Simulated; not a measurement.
Reactions of `[SiH3][O][Al]([SH])[Cl]`.

Isolated molecules relaxed with PBE0-D4/def2-TZVP; ΔE leaves out vibrations. CCSD(T)/CBS adds triple-zeta CCSD(T) − MP2 to the extrapolated MP2 energy (def2 sets, frozen cores). This one scheme is used for every species. Elements past krypton have def2 core potentials. For Br, Cd, Ga, Ge outer-core shells are correlated without core-valence functions, which leaves a few kJ/mol of doubt a bond. Scalar relativity is left out up to krypton. One conformer a species, not always the lowest.

Order these by ΔE at CCSD(T)/CBS, lowest first. (Estimate.)
A. `[SiH3][O][Al]([SH])[Cl]` + `CC[SiH2]Br` → `[SH][Al]([Cl])[Br]` + `CC[SiH2]O[SiH3]`
B. `[SiH3][O][Al]([SH])[Cl]` + `COB(C)S` → `[CH3][Al]([Cl])[O][SiH3]` + `COB(S)S`
C. `[SiH3][O][Al]([SH])[Cl]` + `O[CH2][GaH2]` → `[SiH3][O][Al]([Cl])[GaH2]` + `OCS`
D. `[SiH3][O][Al]([SH])[Cl]` + `SB(S)Cl` → `[SH][Al]([Cl])[Cl]` + `[SiH3]OB(S)S`
E. `[SiH3][O][Al]([SH])[Cl]` + `[NH2][Cd][Br]` → `[NH2][Al]([SH])[Cl]` + `[SiH3][O][Cd][Br]`
F. `[SiH3][O][Al]([SH])[Cl]` + `[AlH2][BH]O[SiH3]` → `[AlH2][B]([SiH3])O[SiH3]` + `[OH][Al]([SH])[Cl]`
G. `[SiH3][O][Al]([SH])[Cl]` + `[CH]1=[CH][GeH2]1` → `[SiH3][C]1=[CH][GeH2]1` + `[OH][Al]([SH])[Cl]`

D (-36.8 kJ/mol), A (-12.1 kJ/mol), E (+33.1 kJ/mol), B (+51.4 kJ/mol), G (+82.4 kJ/mol), C (+97.1 kJ/mol), F (+121.7 kJ/mol).

Largest T1 diagnostic: 0.014, for `[AlH2][B]([SiH3])O[SiH3]`.

Wall-clock times of runs on species here (5 to 15 atoms): PBE0-D4/def2-TZVP relaxation (21 runs), 8.5 s to 2.9 min each on 2 to 4 threads, plus one NVIDIA H100 GPU for 3 of the runs; PBE0-D4/def2-TZVP vibrational analysis (17 runs), 21 s to 3.7 min each on 2 to 4 threads. They ran on various AMD EPYC, Arm Neoverse and Intel Xeon processors (where recorded). Some hosts and some GPUs were shared with other jobs. The program was a development build.
